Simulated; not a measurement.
The numbers below are computed, except where a source is named.
Sr+, 37 electrons, occupied as [Ar] 3d10 4s1 4p6 5s2 (not the ground configuration). Code: a radial shooting solver on a logarithmic mesh with Libxc functionals. Model: scalar-relativistic Kohn-Sham, MS2 meta-GGA, spin-polarised, spherical densities, finite nucleus; open shells are filled with parallel spins first (spin-orbit coupling, left out, can overturn this in heavy ions); meta-GGA in the generalised Kohn-Sham scheme; Fermi nuclear charge, rms radius 4.224 fm.

Normalised radial functions P(r) = r R(r), r in bohr:

r	3d down	4s up	4p down
0.004164	0.0001	0.0880	0.0041
0.005554	0.0002	0.1096	0.0069
0.007408	0.0004	0.1337	0.0115
0.00988	0.0010	0.1584	0.0191
0.01318	0.0022	0.1801	0.0313
0.01758	0.0048	0.1923	0.0504
0.02344	0.0105	0.1856	0.0790
0.03127	0.0225	0.1486	0.1192
0.0417	0.0469	0.0707	0.1708
0.05562	0.0943	-0.0495	0.2279
0.07418	0.1809	-0.1917	0.2733
0.09894	0.3269	-0.3040	0.2766
0.133	0.5544	-0.3058	0.1968
0.1774	0.8452	-0.1334	0.0169
0.2366	1.1538	0.1808	-0.2285
0.3156	1.3771	0.4629	-0.4230
0.421	1.4048	0.4724	-0.4147
0.5615	1.1942	0.1017	-0.1294
0.7488	0.8221	-0.4857	0.3445
0.9988	0.4412	-0.9271	0.7674
1.332	0.1747	-0.9682	0.9160
1.777	0.0473	-0.6574	0.7444
2.37	0.0077	-0.2869	0.4234
3.161	0.0006	-0.0780	0.1647
4.216	0.0000	-0.0135	0.0449
5.623	0.0000	-0.0011	0.0066
7.499	0.0000	0.0000	0.0004
10	0.0000	0.0000	0.0000

3d down: eigenvalue -143.39 eV, 0 radial nodes, <r> = 0.497 bohr, 90 % of the charge inside 0.805 bohr. 4s up: eigenvalue -55.327 eV, 3 radial nodes at r = 0.0499, 0.202, 0.592 bohr, <r> = 1.33 bohr, 90 % of the charge inside 1.93 bohr. 4p down: eigenvalue -34.215 eV, 2 radial nodes at r = 0.181, 0.612 bohr, <r> = 1.52 bohr, 90 % of the charge inside 2.25 bohr.

Empty levels of this run are not shown, since the potential may be unsettled where no density lies.

Cost: the run behind this took 0.5 s of wall time on one thread (processor not recorded).
